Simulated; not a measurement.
Stepwise reaction of `C[Si](C)(F)F` with hydrogen chloride, as a gas-phase model of exchange steps in deposition or etching. ΔE in kJ/mol; ΔG adds harmonic PBE0-D4 terms to CCSD(T)/CBS, at 1 bar.

Program: an electronic-structure code. Geometries: PBE0-D4/def2-TZVP. ΔE: electronic, gas phase. CCSD(T)/CBS is the MP2 limit (def2-TZVPP, def2-QZVPP) plus CCSD(T) − MP2 in def2-TZVPP, frozen cores. This one scheme is used for every species. Functionals use def2-TZVPP. B3LYP here is the variant with VWN-RPA as its local correlation; programs differ in this.

```
step                                        reaction  PBE-D4  B3LYP-D4  ωB97M-V  CCSD(T)/CBS  ΔG(600 K)
   2  `C[Si](F)(F)Cl` + HCl → `F[Si](F)(Cl)Cl` + CH₄   -78.5     -81.0    -80.4        -79.9      -63.8
```

Give the row of step 1, `C[Si](C)(F)F` + HCl → `C[Si](F)(F)Cl` + CH₄. (Best estimate.)

Computed: 
```json
{"step": "1", "reaction": "`C[Si](C)(F)F` + HCl → `C[Si](F)(F)Cl` + CH₄", "PBE-D4": "-99.5", "B3LYP-D4": "-102.4", "ωB97M-V": "-101.7", "CCSD(T)/CBS": "-100.7", "ΔG(600 K)": "-90.6"}
```

By hand: ΔE of the 2 steps together at CCSD(T)/CBS.

(-100.7) + (-79.9) = -180.6 kJ/mol, or -90.3 kJ/mol a step.

In ΔE each step is higher than the one before. All are downhill at CCSD(T)/CBS. ΔG lies between -90.6 and -63.8 kJ/mol a step. PBE-D4 differs from CCSD(T)/CBS by 1.2 to 1.4 kJ/mol a step. Isolated molecules leave out the surface, adducts and barriers. Largest T1 diagnostic: 0.011.

Wall times of runs on species here (2 to 11 atoms): PBE-D4/def2-TZVPP single point (5 runs), 0.25 to 2.4 s each on 2 to 4 threads; PBE0-D4/def2-TZVP vibrational analysis (5 runs), 1.5 s to 2 min each on 2 to 4 threads, plus one NVIDIA H100 GPU for one of the runs. They ran on various AMD EPYC, Arm Neoverse and Intel Xeon processors (where recorded). Some hosts and some GPUs were shared, and the program was a development build.
